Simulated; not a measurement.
Computed with an electronic-structure code on PBE0-D4/def2-TZVP structures; ΔE is electronic, products minus reactants. CBS: MP2 limit from def2 TZ/QZ plus the TZ coupled-cluster correction, frozen cores. DFT in def2-TZVPP. B3LYP here is the variant with VWN-RPA as its local correlation; programs differ in this. One conformer a species, not always the lowest.

`C[O][Al]([NH2])[Cl]` + `CO[SiH](N)F` → `C[O][Al]([Cl])[O]C` + `N[SiH](N)F`  (redistribution)

`C[O][Al]([NH2])[Cl]`:

Z-matrix (Å, degrees):
```
C
O 1 1.398
H 1 1.096 2 112.4
H 1 1.095 2 110.0 3 120.6
H 1 1.095 2 110.0 3 -120.6
Al 2 1.674 1 135.8 3 -0.9
Cl 6 2.095 2 120.1 1 -0.0
N 6 1.750 2 120.2 1 180.0
H 8 1.006 6 124.6 2 -0.0
H 8 1.006 6 124.3 2 180.0
```

`CO[SiH](N)F`:

```xyz
11

C     0.718   -1.703    0.481
O     0.730   -0.380   -0.007
Si   -0.504    0.672    0.119
N    -0.177    1.928   -0.957
F    -1.845   -0.150   -0.195
H    -0.173   -2.245    0.150
H     0.754   -1.720    1.576
H     1.602   -2.214    0.098
H    -0.712    1.217    1.477
H    -0.619    2.827   -0.878
H     0.226    1.768   -1.864
```

`C[O][Al]([Cl])[O]C`:

```xyz
12

C    -1.605    1.712   -0.721
O    -0.616    0.813   -0.304
Al   -0.551   -0.831    0.002
Cl   -2.247   -2.017   -0.232
O     0.870   -1.550    0.500
C     2.169   -1.094    0.759
H    -1.734    2.497    0.030
H    -2.574    1.224   -0.877
H    -1.305    2.187   -1.660
H     2.440   -1.316    1.796
H     2.273   -0.015    0.600
H     2.880   -1.608    0.106
```

`N[SiH](N)F`:

Z-matrix (Å, degrees):
```
Si
N 1 1.694
F 1 1.604 2 116.3
N 1 1.699 2 107.9 3 116.0
H 1 1.482 2 106.1 3 -115.6
H 2 1.006 1 121.4 3 85.7
H 2 1.007 1 121.8 3 -68.8
H 4 1.006 1 121.0 2 -157.4
H 4 1.006 1 121.2 2 50.4
```

(1) Is it downhill or uphill in electronic energy at CCSD(T)/CBS, and by how much? (Best estimate.)

(2) What do these levels give: PBE-D4, r2SCAN-D4, PBE0-D4, B3LYP-D4, PBE0, HF/def2-TZVPP? (Estimate.)

Largest T1 diagnostic among the species: 0.011.

Answers

(1) The calculation gave: Uphill: ΔE = +1.3 kcal/mol.

(2) Computed: PBE-D4 0.9, r2SCAN-D4 1.2, PBE0-D4 1.0, B3LYP-D4 1.1, PBE0 1.0, HF/def2-TZVPP 1.5 kcal/mol.

Wall-clock times of runs on species here (9 to 12 atoms): PBE-D4/def2-TZVPP single point (4 runs), 2 to 3.9 s each on 2 to 4 threads, plus one NVIDIA H100 GPU for one of the runs; B3LYP-D4/def2-TZVPP single point (4 runs), 2.6 to 5 s each on 2 to 4 threads, plus one NVIDIA H100 GPU for one of the runs; PBE0-D4/def2-TZVP relaxation (4 runs), 20 to 30 s each on 2 to 4 threads, plus one NVIDIA H100 GPU for one of the runs; PBE0-D4/def2-TZVP vibrational analysis (3 runs), 87 s to 2.2 min each on 2 to 4 threads. They ran on AMD EPYC 7R13 or Arm Neoverse V1 (where recorded). Some hosts and some GPUs were shared, and the program was a development build.
